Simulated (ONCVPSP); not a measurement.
What the settings do to the ONCV potential of neptunium (Np)

Base potential:

* Element: neptunium
* Generator: ONCVPSP 4.0.1
* Type: optimised norm-conserving Vanderbilt (ONCV)
* Functional: PBEsol
* Relativity: scalar-relativistic
* Frozen core: [Xe] 4f14 5d10
* Valence charge: 15
* Reference configuration: 5f4 6s2 6p6 6d1 7s1 (charge +1)
* Partial waves: 6s+7s: rc 2.00 bohr, ncon 3, nbas 8, qcut 5.7 1/bohr, 2 projectors; 6p: rc 2.10 bohr, ncon 5, nbas 10, qcut 4.2 1/bohr, 1 projector; 6d: rc 4.00 bohr, ncon 4, nbas 8, qcut 4.3 1/bohr, 3 projectors, debl 3.4 Ha; 5f: rc 1.70 bohr, ncon 5, nbas 9, qcut 8.8 1/bohr, local
* Local potential: the f channel
* Core correction: Teter function, fcfact 1.75, rcfact 1.65

All-electron outer shells of the reference configuration (PBEsol, scalar-relativistic, ld1.x):

```json
{"shell": "5d", "level (eV)": "-110.78", "outermost node (bohr)": "0.42", "outermost maximum (bohr)": "0.78"}
{"shell": "6s", "level (eV)": "-56.21", "outermost node (bohr)": "0.76", "outermost maximum (bohr)": "1.32"}
{"shell": "6p", "level (eV)": "-30.20", "outermost node (bohr)": "0.87", "outermost maximum (bohr)": "1.58"}
{"shell": "5f", "level (eV)": "-10.45", "outermost node (bohr)": "0.43", "outermost maximum (bohr)": "1.02"}
{"shell": "7s", "level (eV)": "-9.48", "outermost node (bohr)": "1.70", "outermost maximum (bohr)": "3.25"}
{"shell": "6d", "level (eV)": "-7.93", "outermost node (bohr)": "1.05", "outermost maximum (bohr)": "2.29"}
```

Cutoffs, loose and tight: the cutoffs (Ha) at which the residual kinetic energy of the hardest occupied pseudo-wave falls to 1 and 0.1 mHa per electron. They do not see the model core or the augmentation charge, which bear on the density cutoff. Test errors are all-electron minus pseudo excitation energies from the reference, over the configurations 5f4 6s2 6p6 6d1 7s2; 5f4 6s2 6p6 6d1 7s0; 5f4 6s2 6p6 6d0 7s0; 5f4 6s2 6p6 6d0 7s2. A dash means not determined; rows that change the core or the reference have their own tests.

A true bound ghost makes a file unfit for plane-wave use even where its test errors are small: the radial tests pick states by their node count and pass the ghost by.

```csv
change,outcome,"cutoff, loose","cutoff, tight",bound ghosts,GHOST(+) flags above zero,largest test error (meV)
base,generated,37 Ha,91 Ha,"s, p",d,-21
"core [Xe] 4f14, valence charge 25; reference 5d10 5f4 6s2 6p6 6d1 7s1; waves now 6s+7s: rc 1.90 bohr, ncon 5, nbas 8, qcut 8.1 1/bohr, 2 projectors; 6p: rc 2.95 bohr, ncon 4, nbas 7, qcut 5.4 1/bohr, 2 projectors, debl 2.5 Ha; 5d+6d: rc 1.20 bohr, ncon 4, nbas 9, qcut 15.1 1/bohr, 2 projectors; 5f: rc 1.70 bohr, ncon 4, nbas 8, qcut 10.9 1/bohr, 2 projectors, debl 2.1 Ha; local potential polynomial inside 0.90 bohr (lpopt 3, dvloc0 0 Ha)","failed: ERROR pspot: first pseudo wave function has node, program will stop",–,–,–,–,–
"core correction Teter function, fcfact 7.6, rcfact 1.65",generated,37 Ha,91 Ha,"s, p",d,-58
"core correction polynomial model core, fcfact 0.5",generated,37 Ha,91 Ha,"s, p",d,-20
s: nbas 6,generated,37 Ha,91 Ha,"s, p",d,-21
functional LDA (Perdew-Zunger),generated,37 Ha,91 Ha,"s, p",d,-19
"core correction Teter function, fcfact 1.75, rcfact 1.1",generated,37 Ha,91 Ha,"s, p",d,-20
"p: ncon 3, nbas 8",generated,37 Ha,91 Ha,"s, p",d,-21
s: qcut 3.4; p: qcut 2.5; d: qcut 2.6; f: qcut 5.3,"failed: ERROR pspot: first pseudo wave function has node, program will stop",–,–,–,–,–
reference 5f4 6s2 6p6 6d1 7s2,generated,37 Ha,91 Ha,"s, p",d,-60 over the solved tests; 1 of 4 tests not solved or not reliable
f: rc 1.9,generated,33 Ha,72 Ha,p,"s, d",-22
p: nproj 3,generated,37 Ha,91 Ha,s,"p, d",-21
```

Timing: 12 timed runs behind this (2 unconverged or failed) lasted 0.34 to 9.2 s of wall time each (median 7.8 s), on one thread (processor not recorded).
